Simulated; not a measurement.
Results at the PBE0-D4/def2-TZVP geometry: HOMO–LUMO gap (PBE/def2-TZVPP) 5.25 eV; HOMO–LUMO gap (PBE0/def2-TZVPP) 7.38 eV; HOMO–LUMO gap (ωB97M-V/def2-TZVPP) 11.69 eV.

Each molecule was computed in one conformer, which needn't be the lowest.

Which molecule gave them?
A. `CB(S)C(N)F`
B. `FC/C=C/[SiH3]`
C. `FC[SiH]1CC1`
D. `O=C[SiH2][SiH2]F`

B. The others give `CB(S)C(N)F`: 4.68, 7.13, 11.36; `O=C[SiH2][SiH2]F`: 2.86, 5.47, 10.05; `FC[SiH]1CC1`: 5.22, 7.23, 11.11.

Wall time of a run on species here: PBE0-D4/def2-TZVP vibrational analysis, 2.7 min. It ran on 4 threads of Arm Neoverse V1. Shared host; development build.
